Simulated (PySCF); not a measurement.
Isomers of C4H5ClN2Si.

All values: PBE0/pcSseg-1 (PySCF) at GFN2-xTB geometries, gas phase, one conformer each.

Question: Rank by the lowest Hirshfeld charge on any atom, lowest value first.
A. `[N:1]#[C:2][SiH:3]([C:4]#[N:5])[CH2:6][CH2:7][Cl:8]` with C2–Si3–C6–C7 47°, Si3–C6–C7–Cl8 50°
B. `n1cc(ncc1Cl)[SiH3]`
C. `[N:1]#[C:2][CH2:3][SiH:4]([Cl:5])[CH2:6][C:7]#[N:8]` with C2–C3–Si4–Cl5 65°, C3–Si4–C6–C7 -60°
D. `c1c(Cl)nnc(c1)[SiH3]`
E. `[H]/[N:6]=[CH:5]\[C:4](=[CH:3]\[C:2]#[N:1])[SiH2:7][Cl:8]` with C3–C4–C5–N6 -39°, C3–C4–Si7–Cl8 -86°

Answer: C (-0.228 e), E (-0.211 e), A (-0.180 e), B (-0.147 e), D (-0.111 e).

Question: Rank by the highest IAO charge on any atom, highest value first.
A. `Clc1cnc([SiH3])cn1`
B. `[N:1]#[C:2][SiH:3]([C:4]#[N:5])[CH2:6][CH2:7][Cl:8]` with C2–Si3–C6–C7 47°, Si3–C6–C7–Cl8 50°
C. `[H]/[N:6]=[CH:5]\[C:4](=[CH:3]\[C:2]#[N:1])[SiH2:7][Cl:8]` with C3–C4–C5–N6 -39°, C3–C4–Si7–Cl8 -86°
D. `[N:1]#[C:2][CH2:3][SiH:4]([Cl:5])[CH2:6][C:7]#[N:8]` with C2–C3–Si4–Cl5 65°, C3–Si4–C6–C7 -60°

Answer: D (+0.985 e), B (+0.901 e), C (+0.799 e), A (+0.616 e).

Question: Rank by HOMO energy, lowest first.
A. `[N:1]#[C:2][SiH:3]([C:4]#[N:5])[CH2:6][CH2:7][Cl:8]` with C2–Si3–C6–C7 47°, Si3–C6–C7–Cl8 50°
B. `[SiH3]c1cnc(Cl)cn1`
C. `[SiH3]c1ccc(Cl)nn1`
D. `[H]/[N:6]=[CH:5]\[C:4](=[CH:3]\[C:2]#[N:1])[SiH2:7][Cl:8]` with C3–C4–C5–N6 -39°, C3–C4–Si7–Cl8 -86°

Answer: A (-9.22 eV), D (-8.13 eV), B (-7.54 eV), C (-7.08 eV).

All values together:

```
                   SMILES  μ (D)  HOMO (eV)  LUMO (eV)  lowest IAO charge (e)  highest IAO charge (e)  lowest Hirshfeld charge (e)  highest Hirshfeld charge (e)
       [SiH3]c1cnc(Cl)cn1   1.49      -7.54      -1.83             -0.245 (N)             +0.616 (Si)                   -0.147 (N)                   +0.319 (Si)
        N#CC[SiH](Cl)CC#N   4.22      -9.17      -0.33             -0.591 (C)             +0.985 (Si)                   -0.228 (N)                   +0.410 (Si)
        N#C[SiH](C#N)CCCl   4.43      -9.22      -1.36             -0.536 (C)             +0.901 (Si)                   -0.180 (N)                   +0.438 (Si)
       [SiH3]c1ccc(Cl)nn1   4.18      -7.08      -1.86             -0.161 (C)             +0.622 (Si)                   -0.111 (N)                   +0.321 (Si)
[H]/N=C\C(=C\C#N)[SiH2]Cl   1.94      -8.13      -2.94             -0.402 (N)             +0.799 (Si)                   -0.211 (N)                   +0.352 (Si)
```

Conformers: `[N:1]#[C:2][CH2:3][SiH:4]([Cl:5])[CH2:6][C:7]#[N:8]` with C2–C3–Si4–Cl5 65°, C3–Si4–C6–C7 -60°; `[N:1]#[C:2][SiH:3]([C:4]#[N:5])[CH2:6][CH2:7][Cl:8]` with C2–Si3–C6–C7 47°, Si3–C6–C7–Cl8 50°; `[H]/[N:6]=[CH:5]\[C:4](=[CH:3]\[C:2]#[N:1])[SiH2:7][Cl:8]` with C3–C4–C5–N6 -39°, C3–C4–Si7–Cl8 -86°.

Time and hardware: 5 timed runs behind this (PBE0/pcSseg-1 NMR shielding; inputs of 13 atoms) took 29 to 64 s of wall time each (median 59 s), on one thread of various Arm Neoverse and Intel Xeon processors. The hosts were shared with other jobs, which can slow a run.
